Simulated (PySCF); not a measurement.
## SMILES COCCC(F)(F)F, C₄H₇F₃O

Geometry:
| atom | x (Å) | y (Å) | z (Å) |
| --- | --- | --- | --- |
| C1 | -2.579 | 0.002 | 0.217 |
| O2 | -1.359 | -0.605 | -0.130 |
| C3 | -0.241 | 0.166 | 0.228 |
| C4 | 1.011 | -0.599 | -0.202 |
| C5 | 2.266 | 0.167 | 0.149 |
| F6 | 2.376 | 0.398 | 1.467 |
| F7 | 2.319 | 1.369 | -0.447 |
| F8 | 3.377 | -0.488 | -0.216 |
| H9 | -3.363 | -0.679 | -0.106 |
| H10 | -2.700 | 0.968 | -0.287 |
| H11 | -2.651 | 0.157 | 1.300 |
| H12 | -0.222 | 0.336 | 1.316 |
| H13 | -0.274 | 1.147 | -0.273 |
| H14 | 0.994 | -0.763 | -1.280 |
| H15 | 1.042 | -1.567 | 0.300 |

The calculation used PySCF 2.14.0, GIAO B3LYP/pcSseg-1 magnetisability, rotational g tensor and spin-rotation constants, non-relativistic, gas phase. Geometry: GFN2-xTB.

Q: Give the nuclear spin-rotation constants along the inertial axes (H = +C I·J) beside the isotropic shieldings.

A: Rotational constants 4.8018, 0.9041, 0.8913 GHz. A star marks the isotopologue with that one atom substituted, in its own axes.
```csv
atom,isotope,Caa (kHz),Cbb (kHz),Ccc (kHz),mean (kHz),σ (ppm)
F6,19F,7.720,0.977,0.917,3.205,255.1
F7,19F,7.717,0.978,0.917,3.204,255.1
F8,19F,5.195,1.411,1.127,2.578,244.1
H9,1H,-0.056,-0.035,-0.091,-0.061,27.8
H10,1H,-0.476,-0.053,-0.004,-0.177,28.4
H11,1H,-0.476,-0.053,-0.004,-0.177,28.4
H12,1H,-0.449,-0.051,-0.007,-0.169,28.2
H13,1H,-0.449,-0.051,-0.008,-0.169,28.2
H14,1H,-0.522,-0.052,-0.019,-0.198,29.4
H15,1H,-0.522,-0.052,-0.019,-0.198,29.4
C1,13C*,0.831,0.201,0.220,0.417,118.9
O2,17O*,-0.434,-0.046,-0.071,-0.184,306.7
C3,13C*,0.935,0.213,0.237,0.462,108.8
C4,13C*,0.796,0.166,0.182,0.381,140.9
C5,13C*,1.546,0.295,0.292,0.711,44.5
```
For the geometry as given, no vibrational averaging.

Q: How do the rotational constants and the g tensor change when H9, H10, H11, H12, H13, H14, H15 are replaced by deuterium?

A: Constants 4.3105, 0.8266, 0.8127 GHz; g -0.0281, -0.0061, -0.0068, against -0.0312, -0.0065, -0.0073 before.

Timing: the PySCF run behind this (15 atoms in its input) needed 55 s (wall time) on one thread of Arm Neoverse N1, with a peak memory of 0.75 GiB. The host was shared with other jobs.
